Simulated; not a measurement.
`C[N](C)[Zn][OH]` + `CB[CH2][AlH2]` → `C[BH][Zn][OH]` + `CN(C)[CH2][AlH2]`  (redistribution)

Program: an electronic-structure code. Geometries: PBE0-D4/def2-TZVP. ΔE: electronic, gas phase. CCSD(T)/CBS is the MP2 limit (def2-TZVPP, def2-QZVPP) plus CCSD(T) − MP2 in def2-TZVPP, frozen cores. Functionals use def2-TZVPP. B3LYP here is the variant with VWN-RPA as its local correlation; programs differ in this. HSE06 is defined as in plane-wave codes. Scalar relativity is left out up to krypton. One conformer a species, not always the lowest.

Is it downhill or uphill in electronic energy at CCSD(T)/CBS, and by how much? (Estimate.)

The program gave: Uphill: ΔE = +127.9 kJ/mol.

What do these levels give: BLYP-D4, B3LYP-D4, r2SCAN0-D4, HSE06-D4, B2PLYP, PBE, B3LYP, BHLYP, CAM-B3LYP, MP2/def2-TZVPP, MP2/CBS(def2), CCSD/CBS(def2)? (Estimate.)

The program gave: BLYP-D4 117.5, B3LYP-D4 121.4, r2SCAN0-D4 128.7, HSE06-D4 122.2, B2PLYP 128.7, PBE 118.5, B3LYP 122.8, BHLYP 125.7, CAM-B3LYP 124.5, MP2/def2-TZVPP 136.9, MP2/CBS(def2) 135.8, CCSD/CBS(def2) 127.8 kJ/mol.

Largest T1 diagnostic among the species: 0.016.

Leaving LDA and LC-ωPBE aside and taking each functional with its dispersion term where it has one, the values, not all of them listed here, spread over 16.2 kJ/mol, from revPBE-D4 to PBE-QIDH. From PBE to PBE0 (25 % exact exchange), in def2-TZVPP and without D4, ΔE moves by +3.9 kJ/mol.

Wall-clock times of runs on species here (9 to 15 atoms): BLYP-D4/def2-TZVPP single point (4 runs), 1.2 to 3.3 s each; CCSD(T)/def2-TZVPP single point (2 runs), 5.4 to 6.8 min each. They ran on 2 to 4 threads of various AMD EPYC, Arm Neoverse and Intel Xeon processors (where recorded). Some hosts were shared, so the times are rough. The program was a development build.
